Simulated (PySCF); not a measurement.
Intended: C5H11Te, charge +1, singlet, at a GFN2-xTB geometry (a state made from the parent by changing its charge) (all electrons, no relativity), HF/STO-3G in PySCF.

PySCF was given this input:
```python
from pyscf import gto, scf

mol = gto.Mole()
mol.atom = '''
C     2.45093753    0.67229573    1.04245502
C     1.93608110    0.09701830   -0.19246417
Te    0.06500009   -0.37297469   -0.71944426
C    -1.04164612    0.23310829    1.12377920
C    -2.33356411   -0.56230883    1.15774630
C    -1.27071350    1.73218822    1.10996991
H     1.69689534    0.86154037    1.80178292
H     2.97924399    1.60418971    0.81177380
H     2.56790497    0.57419186    1.10323959
H     2.67756294   -0.12193408   -0.95601338
H    -0.38908996   -0.06638076    1.94875638
H    -2.86774093   -0.32669023    2.07703197
H    -2.98295095   -0.30602703    0.32166933
H    -2.14559345   -1.63559226    1.14697742
H    -1.77143295    2.01603025    2.03468681
H    -0.33926014    2.29277472    1.04495281
H    -1.91492824    2.02469342    0.28288023
'''
mol.basis = 'sto-3g'
mol.charge = 1
mol.verbose = 4
mol.build()

mf = scf.RHF(mol)
mf.kernel()
```

What the program printed (banner, timings and long lists left out):

```
PySCF version 2.14.0

[INPUT] verbose = 4
[INPUT] num. atoms = 17
[INPUT] num. electrons = 92
[INPUT] charge = 1
[INPUT] spin (= nelec alpha-beta = 2S) = 0
[INPUT] symmetry False subgroup None
[INPUT] Mole.unit = angstrom
[INPUT] Symbol           X                Y                Z      unit          X                Y                Z       unit  Magmom
[...]
nuclear repulsion = 586.231381193517
number of shells = 37
number of NR pGTOs = 189
number of NR cGTOs = 63
basis = sto-3g
ecp = {}

******** <class 'pyscf.scf.hf.RHF'> ********
method = RHF
initial guess = minao
damping factor = 0
level_shift factor = 0
DIIS = <class 'pyscf.scf.diis.CDIIS'>
diis_start_cycle = 1
diis_space = 8
diis_damp = 0
SCF conv_tol = 1e-09
SCF conv_tol_grad = None
SCF max_cycles = 50
direct_scf = True
direct_scf_tol = 1e-13
Set gradient conv threshold to 3.16228e-05
Initial guess from minao.
init E= -6713.51331428297
[...]
cycle= 1 E= -6730.1121911137  delta_E= -16.6  |g|= 0.64  |ddm|= 4.94
[...]
cycle= 2 E= -6730.22942726013  delta_E= -0.117  |g|= 0.503  |ddm|= 2.08
[...]
cycle= 3 E= -6730.32637408201  delta_E= -0.0969  |g|= 0.078  |ddm|= 0.909
[...]
cycle= 4 E= -6730.32924740428  delta_E= -0.00287  |g|= 0.0213  |ddm|= 0.155
[...]
cycle= 5 E= -6730.32959812602  delta_E= -0.000351  |g|= 0.0107  |ddm|= 0.0543
[...]
cycle= 6 E= -6730.32971723022  delta_E= -0.000119  |g|= 0.00481  |ddm|= 0.0367
[...]
cycle= 7 E= -6730.32975182599  delta_E= -3.46e-05  |g|= 0.000851  |ddm|= 0.0297
[...]
cycle= 8 E= -6730.32975282007  delta_E= -9.94e-07  |g|= 0.000208  |ddm|= 0.00488
[...]
cycle= 9 E= -6730.32975287947  delta_E= -5.94e-08  |g|= 4.29e-05  |ddm|= 0.00132
[...]
cycle= 10 E= -6730.32975288113  delta_E= -1.66e-09  |g|= 9.9e-06  |ddm|= 0.000133
[...]
cycle= 11 E= -6730.32975288123  delta_E= -9.82e-11  |g|= 3e-06  |ddm|= 3.64e-05
[...]
Extra cycle  E= -6730.32975288127  delta_E= -4.37e-11  |g|= 1.78e-06  |ddm|= 8.58e-06
converged SCF energy = -6730.32975288127
```

Task: Diagnose this run.

Result: Atom 9 was placed far too close to atom 1. The run ends without an error, but with the wrong result: -6730.32975 Eh against -6740.35637 Eh for the correct input (10.03 Eh). Signs: nuclear repulsion 586.23 Eh in place of 567.08 Eh. Mend: move it back to a bonding distance.
```diff
-H     2.56790497    0.57419186    1.10323959
+    H     3.23072044    0.01826996    1.44768547
```
